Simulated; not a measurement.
Task: Valence configurations of U+ (all share [Rn]). Calculated with a radial shooting solver on a logarithmic mesh with Libxc functionals: scalar-relativistic Kohn-Sham, PBEsol, spin-polarised, spherical densities, finite nucleus; open shells are filled with parallel spins first (spin-orbit coupling, left out, can overturn this in heavy ions); Fermi nuclear charge, rms radius 5.8571 fm. Order these by energy: 5f2 6d1 7p2; 5f4 7p1; 5f2.5 6d1.5 7s1; 5f2 6d1 7s2; 5f3 7s1 7p1; 5f4 7s1; 5f3 6d1 7s1; 5f2 7s2 7p1; 5f3 7s2; 5f3 7s1.5 7p0.5.

Result: From the lowest, in eV above it: 5f4 7s1 0.000; 5f3 7s2 0.497; 5f3 6d1 7s1 0.770; 5f2.5 6d1.5 7s1 1.823; 5f3 7s1.5 7p0.5 2.337; 5f4 7p1 3.851; 5f2 6d1 7s2 3.894; 5f3 7s1 7p1 3.908; 5f2 7s2 7p1 8.284; 5f2 6d1 7p2 12.165. NIST lists [Rn] 5f3 7s2 as the ground configuration; this level of theory puts 5f4 7s1 lower, by 0.497 eV. The energies are those of spherical high-spin densities, not of single terms.

Time and hardware: 10 timed runs behind this needed 0.37 to 0.4 s of wall time each (median 0.38 s), on one thread (processor not recorded).
